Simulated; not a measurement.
Lr38+, configuration [Kr] 4d10 4f14 5s2 5p3. Calculated with a radial shooting solver on a logarithmic mesh with Libxc functionals: scalar-relativistic Kohn-Sham, SCAN, spin-polarised, spherical densities, finite nucleus; open shells are filled with parallel spins first (spin-orbit coupling, left out, can overturn this in heavy ions); meta-GGA in the generalised Kohn-Sham scheme; Fermi nuclear charge, rms radius 5.95 fm (estimated from 0.836 A^(1/3) + 0.57 fm).

Radial electron density D(r) = 4 pi r^2 rho(r):

r (bohr)   D(r) (e/bohr)   spin D(r)
0.0009349          38.08  -0.0000919
0.001063           43.98  -0.0000120
0.001208           50.59    0.000127
0.001373           57.93    0.000357
0.00156            66.00    0.000723
0.001787           75.34     0.00134
0.002031           84.77     0.00223
0.002309           94.69     0.00358
0.002624           104.9     0.00559
0.002982           115.2     0.00856
0.003389           125.1      0.0129
0.003883           134.9      0.0197
0.004413           143.0      0.0289
0.005016           149.3      0.0420
0.005701           153.6      0.0605
0.006479           155.4      0.0859
0.007364           154.7       0.121
0.00837            151.6       0.167
0.009589           146.3       0.232
0.0109             140.6       0.310
0.01239            135.8       0.404
0.01408            133.4       0.514
0.016              135.2       0.633
0.01819            142.1       0.751
0.02083            155.4       0.854
0.02368            171.7       0.905
0.02691            188.8       0.886
0.03059            202.6       0.778
0.03477            209.0       0.581
0.03951            205.9       0.329
0.04527            193.3      0.0869
0.05145            177.8    -0.00273
0.05848            166.0       0.142
0.06646            164.5       0.546
0.07554            174.5        1.11
0.08585            190.9        1.57
0.09836            203.4        1.62
0.1118             200.1        1.13
0.1271             180.4       0.373
0.1444             153.6     -0.0463
0.1641             134.0       0.408
0.1865             130.6        1.69
0.212              139.7        2.98
0.2429             148.2        3.08
0.2761             141.4        1.69
0.3138             118.0       0.120
0.3566             86.81       0.225
0.4053             58.74        2.80
0.4606             38.85        6.30
0.5278             25.10        8.49
0.5998             15.82        7.84
0.6817             8.648        5.30
0.7748             3.796        2.64
0.8806             1.269       0.960
1.001             0.3098       0.250
1.147            0.04696      0.0398
1.303           0.005276     0.00465
1.481          0.0003788    0.000345

D(r) has 4 maxima, at r = 0.00664, 0.0356, 0.102, 0.247 bohr, and minima at 0.0143, 0.0633, 0.179 bohr, inside which lie 1.80, 10.65, 30.39 electrons.

Time and hardware: the run behind this needed 0.27 s of wall time on one thread (processor not recorded).
